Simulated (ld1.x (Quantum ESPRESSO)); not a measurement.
C (Z = 6) RRKJ: all-electron and pseudo phase curves

```json
{
 "Element": "carbon",
 "Generator": "ld1.x (Quantum ESPRESSO) 7.5",
 "Type": "norm-conserving RRKJ (Kleinman–Bylander form)",
 "Functional": "LDA (PZ)",
 "Relativity": "scalar-relativistic",
 "Frozen core": "[He]",
 "Valence charge": "4",
 "Reference configuration": "2s2 2p2",
 "Partial waves": "2p (bound): rc 1.65 bohr; 2s (bound): rc 1.05 bohr",
 "Local potential": "the s channel",
 "Core correction": "Bessel-smoothed model core inside 0.70 bohr",
 "rho0": "0.02"
}
```

The phase is arctan(r·u′/u) with u = r·R(r), unwrapped; energies in Ry, scanned from -3 to 5 Ry. A pole is an energy at which the radial function vanishes at the test radius. The pseudo phase is shifted by a multiple of π to meet the all-electron one at the reference energy, and phase errors are pseudo minus all-electron; the curves can meet again beyond the range given. Levels narrower than the energy grid can be missing from the lists of poles.

```json
{"channel": "s", "radius (bohr)": "1.80", "reference energy (Ry)": "-1.00", "poles, all-electron": "0.78", "poles, pseudo": "0.77", "unbroken range about the reference energy with phases within 0.05 rad": "below 4.7", "phase error 1 Ry above the reference energy (rad)": "-0.001"}
{"channel": "p", "radius (bohr)": "1.80", "reference energy (Ry)": "-0.40", "poles, all-electron": "1.09", "poles, pseudo": "1.11", "unbroken range about the reference energy with phases within 0.05 rad": "below 3.6", "phase error 1 Ry above the reference energy (rad)": "+0.003"}
```

Phases in the s channel:

```tsv
E (Ry)	all-electron	pseudo
-3.00	1.089	1.088
-2.76	1.038	1.038
-2.52	0.971	0.971
-2.28	0.878	0.877
-2.04	0.741	0.740
-1.80	0.530	0.529
-1.56	0.205	0.204
-1.32	-0.232	-0.233
-1.08	-0.658	-0.658
-0.84	-0.965	-0.965
-0.60	-1.163	-1.163
-0.36	-1.293	-1.293
-0.12	-1.384	-1.384
0.12	-1.451	-1.451
0.36	-1.502	-1.503
0.60	-1.544	-1.545
0.84	-1.579	-1.580
1.08	-1.609	-1.611
1.32	-1.636	-1.638
1.56	-1.661	-1.663
1.80	-1.684	-1.687
2.04	-1.706	-1.710
2.28	-1.728	-1.732
2.52	-1.750	-1.756
2.76	-1.773	-1.780
3.00	-1.797	-1.805
3.24	-1.823	-1.833
3.48	-1.852	-1.864
3.72	-1.883	-1.899
3.96	-1.919	-1.939
4.20	-1.962	-1.988
4.44	-2.012	-2.046
4.68	-2.073	-2.120
4.92	-2.149	-2.215
```

Run time: the run behind this took 0.91 s of wall time on one thread (processor not recorded).
